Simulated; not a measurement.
Results of a calculation; reference values are marked as such.
Species: Mn II. Configuration: [Ar] 3d4 4s1 4p1 (not the ground configuration).

Level of theory: Dirac Kohn-Sham, exchange-only B88, spin-unpolarised, spherical densities, point nucleus; open shells fill j = l - 1/2 first (a radial shooting solver on a logarithmic mesh with Libxc functionals).

Energy parts (eV):
total: -31480.315
kinetic: 31911.133
electron-nucleus: -74896.073
Hartree: 12883.103
exchange: -1378.478

Orbitals (lengths in bohr, moments of r in powers of bohr):
orbital,occ.,eigenvalue (eV),<r^2>
1s1/2,2,-6445.541,0.004988
2s1/2,2,-759.5283,0.09222
2p1/2,2,-652.8901,0.07400
2p3/2,4,-642.4538,0.07566
3s1/2,2,-100.4432,0.8239
3p1/2,2,-69.9086,0.9251
3p3/2,4,-68.6016,0.9431
3d3/2,4,-20.4896,1.520
3d5/2,0,-20.3541,1.531
4s1/2,1,-13.5618,7.979
4p1/2,1,-8.3613,12.19
4p3/2,0,-8.2698,12.39

The highest occupied level is 4p1/2 at -8.361 eV. The configuration is held as typed, so some empty levels lie below it. The density falls to 0.001 e/bohr^3 at r = 4.38 bohr. Summed over all electrons, <r^2> = 34.17 bohr^2, which gives a Langevin (diamagnetic) susceptibility term of -27.1 x 10^-6 cm^3/mol.

Time and hardware: the calculation behind this took 0.09 s of wall time on one thread (processor not recorded).
